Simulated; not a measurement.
Values are calculated unless marked as measured or tabulated.
Lr10+, 93 electrons, occupied as [Rn] 5f7. Code: a radial shooting solver on a logarithmic mesh with Libxc functionals. Model: scalar-relativistic Kohn-Sham, LB94 model potential, spin-polarised, spherical densities, finite nucleus; open shells are filled with parallel spins first (spin-orbit coupling, left out, can overturn this in heavy ions); Fermi nuclear charge, rms radius 5.95 fm (estimated from 0.836 A^(1/3) + 0.57 fm).

Normalised radial functions P(r) = r R(r), r in bohr:

r	6p up	6p down
0.002031	0.0136	0.0134
0.002709	0.0211	0.0208
0.003613	0.0323	0.0319
0.004781	0.0484	0.0477
0.006377	0.0720	0.0710
0.008505	0.1043	0.1028
0.01125	0.1438	0.1417
0.01501	0.1888	0.1861
0.01986	0.2258	0.2226
0.02649	0.2350	0.2316
0.03533	0.1842	0.1815
0.04674	0.0545	0.0537
0.06234	-0.1426	-0.1406
0.08315	-0.3041	-0.2998
0.11	-0.2734	-0.2694
0.1467	0.0248	0.0246
0.1957	0.3824	0.3770
0.259	0.3764	0.3708
0.3454	-0.1338	-0.1324
0.4606	-0.6157	-0.6062
0.6095	-0.3883	-0.3776
0.8129	0.4540	0.4541
1.084	1.0656	1.0558
1.435	0.9600	0.9624
1.913	0.4630	0.4761
2.552	0.1129	0.1201
3.377	0.0127	0.0141

6p up: eigenvalue -190.06 eV, 4 radial nodes at r = 0.0509, 0.144, 0.325, 0.703 bohr, <r> = 1.25 bohr, 90 % of the charge inside 1.75 bohr. 6p down: eigenvalue -186.34 eV, 4 radial nodes at r = 0.0509, 0.144, 0.325, 0.702 bohr, <r> = 1.26 bohr, 90 % of the charge inside 1.76 bohr.

Timing: the run behind this needed 0.38 s of wall time on one thread (processor not recorded).
